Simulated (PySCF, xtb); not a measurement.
Al(H)(Me)2(OH2) (C₂H₉AlO), SMILES O.[CH3][AlH][CH3] (of its parts, which are bonded in the computed structure), neutral, multiplicity 1.

GFN2-xTB (xtb) at its own geometry gives an orbital gap of 6.09 eV and a dipole moment of 5.11 D.

Geometry optimised at ωB97X-D3(BJ)/def2-SVP. The structure was generated by enumeration; whether it is a known compound was not checked.

### Question
What does ωB97X/def2-TZVP (PySCF) give? (Estimate from the structure and the level; the computed values follow.)

### Answer
gap 11.18 eV (levels -9.47 and 1.70 eV), dipole 4.24 D.
